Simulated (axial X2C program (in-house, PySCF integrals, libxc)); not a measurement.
Working with the constants of FrH⁻

A bond curve at the CCSD(T) level, two-component, was computed with an in-house relativistic program for diatomic molecules (basis Fr dyall-acv3z [17s19p13d6f1g], H dyall-av3z [7s3p2d] (cores contracted in-house)) for the state Ω = 1/2 (⟨Sz⟩ = 0.50, ⟨Lz⟩ = 0.00 at HF). Its fit gives Re = 2.7186 Å, ωe = 681.4 cm⁻¹, ωexe = 15.1 cm⁻¹ and αe = 7.377e-02 cm⁻¹; the masses are 223.0197 and 1.0078 u. Two-component means X2C with spin–orbit coupling and atomic mean-field Coulomb and Gaunt terms.

Correlated methods: 11 electrons correlated (number of frozen shells: Fr 5 s, 4 p, 3 d, 1 f; H none), 263 virtual spin orbitals or spinors in MP2, 90 natural virtuals in coupled cluster.

**Question.** Find the reduced mass, Be and the force constant.

**Answer.** From the CCSD(T) values: μ = 1.0033 u. Be = 16.8576/(μ Re²) = 2.273 cm⁻¹. k = 5.8918×10⁻⁷ μ ωe² = 0.274 mdyn/Å.

**Question.** Estimate the centrifugal constant by the Kratzer relation.

**Answer.** D = 4Be³/ωe² = 1.01e-04 cm⁻¹.

**Question.** Where do the fundamental and the first overtone lie?

**Answer.** ν(1←0) = ωe − 2ωexe = 651.2 cm⁻¹; ν(2←0) = 2ωe − 6ωexe = 1272.2 cm⁻¹.

**Question.** Estimate De from a Morse curve and compare with the computed well depth of 1.207 eV to Fr + H-.

**Answer.** De(Morse) = ωe²/(4ωexe) = 0.953 eV against 1.207 eV computed, a ratio of 0.79. The extrapolation falls short: long-range attraction (ionic or ion–induced dipole) or a change of character along the curve can cause this.

**Question.** A Morse curve ties αe to the other constants (Pekeris). How well does that hold?

**Answer.** αe(Morse) = 6Be²/ωe × (√(ωexe/Be) − 1) = 7.178e-02 cm⁻¹; the CCSD(T) curve gives 7.377e-02 cm⁻¹, a ratio of 0.97.

One determinant describes the state; a PBE0 search over occupations chose it and may have missed a lower one. Dissociation energies refer to the lowest single-determinant-based atoms at the same level and basis. CCSD and (T) use frozen natural virtuals with an MP2 correction for the truncation; (T) itself is uncorrected, so its De runs slightly low. Other states lie close and PBE0, whose exact exchange favours high spin, may order them wrongly; the determinant shown need not be the ground state. The nearest other 2c determinant of the search, Ω = 3/2, lies 0.31 eV up at the distance of the search.

Run time: the calculation behind this (2 atoms in its input) took 32 s of wall time on one thread of Arm Neoverse V2. The host was shared, so the time is rough.
